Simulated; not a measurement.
Results of a calculation; reference values are marked as such.
Initial-state core-level shifts of the radium ion Ra+ when its valence configuration changes from [Rn] 7s1. Level of theory: Dirac Kohn-Sham, LDA (Slater exchange, Perdew-Wang correlation), spin-unpolarised, spherical densities, point nucleus; open shells are shared between the two j in proportion to 2j + 1 (a radial shooting solver on a logarithmic mesh with Libxc functionals). Shifts are changes of the shell-averaged eigenvalues in eV (positive: less bound).

| valence | 2p | 4f | 5s | 5p |
|---|---|---|---|---|
| 7s0.5 7p0.5 | -0.656 | -0.658 | -0.655 | -0.653 |
| 7p1 | -1.300 | -1.302 | -1.297 | -1.294 |
| 6d1 | +0.992 | +0.987 | +0.987 | +0.988 |
| 5f1 | +0.726 | +0.836 | +0.861 | +0.855 |
| 6d0.5 7s0.5 | +0.511 | +0.508 | +0.508 | +0.508 |
| 6d0.5 7p0.5 | -0.139 | -0.144 | -0.142 | -0.140 |

Timing: 7 timed runs behind this took 0.19 to 0.25 s of wall time each (median 0.21 s), on one thread (processor not recorded).
